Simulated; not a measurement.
Input:

Input:
```yaml
crystal:
  periodic: [false, false, false]
  atoms:
    - {symbol: Fe, position_ang: [0.00000000, 0.00000000, 0.00000000]}
    - {symbol: F, position_ang: [0.00000000, 0.00000000, 1.75867344]}
    - {symbol: F, position_ang: [-0.00000000, -0.00000000, -1.75867344]}
basis:
  gaussian:
    orbitals: def2-TZVPD
hamiltonian:
  xc: {name: SVWN5}
total_charge: 1
magnetization: {spin_polarized: true, initial_magnetization: 5}
```

Question: What final total energy does it print?

Answer: -1459.47702 Eh (SVWN5/def2-TZVPD). The basis has 128 functions.

This state (charge 1, sextet) is run at the relaxed geometry of the species with charge 0 and multiplicity 5.
